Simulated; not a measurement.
Species: Th2+. Configuration: [Rn] 5f1 6d1.

All-electron calculation, Dirac Kohn-Sham, BLYP, spin-unpolarised, spherical densities, finite nucleus; open shells fill j = l - 1/2 first; Fermi nuclear charge, rms radius 5.7848 fm. Program: a radial shooting solver on a logarithmic mesh with Libxc functionals.

Energy parts (eV):
| part | energy |
|---|---|
| total | -721720.05 |
| kinetic | 872766.46 |
| electron-nucleus | -1851363.41 |
| Hartree | 269407.32 |
| exchange-correlation | -12530.42 |

Orbitals (lengths in bohr, moments of r in powers of bohr; <r^-3> diverges for s and p1/2):
| orbital | occ. | eigenvalue (eV) | <r^2> | <r^-3> |
|---|---|---|---|---|
| 1s1/2 | 2 | -109681.8 | 0.0002787 | - |
| 2s1/2 | 2 | -20325.27 | 0.004120 | - |
| 2p1/2 | 2 | -19604.23 | 0.002849 | - |
| 2p3/2 | 4 | -16170.76 | 0.004017 | 32630 |
| 3s1/2 | 2 | -5098.654 | 0.02664 | - |
| 3p1/2 | 2 | -4766.866 | 0.02397 | - |
| 3p3/2 | 4 | -3980.538 | 0.03013 | 8015 |
| 3d3/2 | 4 | -3443.705 | 0.02267 | 1423 |
| 3d5/2 | 6 | -3282.292 | 0.02432 | 1109 |
| 4s1/2 | 2 | -1287.070 | 0.1243 | - |
| 4p1/2 | 2 | -1137.850 | 0.1243 | - |
| 4p3/2 | 4 | -935.1934 | 0.1525 | 2086 |
| 4d3/2 | 4 | -694.3540 | 0.1530 | 345.2 |
| 4d5/2 | 6 | -656.8639 | 0.1622 | 262.0 |
| 4f5/2 | 6 | -340.9081 | 0.1589 | 63.47 |
| 4f7/2 | 8 | -331.3528 | 0.1636 | 59.57 |
| 5s1/2 | 2 | -289.4173 | 0.5457 | - |
| 5p1/2 | 2 | -232.5019 | 0.5972 | - |
| 5p3/2 | 4 | -186.1064 | 0.7346 | 475.3 |
| 5d3/2 | 4 | -102.6516 | 0.9561 | 63.60 |
| 5d5/2 | 6 | -95.8671 | 1.018 | 47.60 |
| 5f5/2 | 1 | -13.5547 | 3.411 | 4.213 |
| 5f7/2 | 0 | -12.9623 | 3.633 | 3.821 |
| 6s1/2 | 2 | -55.2741 | 2.696 | - |
| 6p1/2 | 2 | -39.1786 | 3.409 | - |
| 6p3/2 | 4 | -31.6576 | 4.360 | 74.55 |
| 6d3/2 | 1 | -13.9171 | 9.285 | 5.495 |
| 6d5/2 | 0 | -13.3405 | 9.969 | 4.032 |

The highest occupied level is 5f5/2 at -13.555 eV. For comparison, the ionisation energy in NIST's Atomic Spectra Database is 18.32 eV (semi-empirical). In exact Kohn-Sham theory the highest level is minus the ionisation energy, but local and semilocal functionals leave it too shallow, through self-interaction and a potential that decays too fast; potentials with the right tail come closer. The electron density at the nucleus is 5.218e+06 e/bohr^3.

Beside tabulated values, note that spin-unpolarised runs miss the spin-polarisation part of the exchange energy of open shells.

Run time: the run behind this needed 0.16 s (wall time) on one thread (processor not recorded).
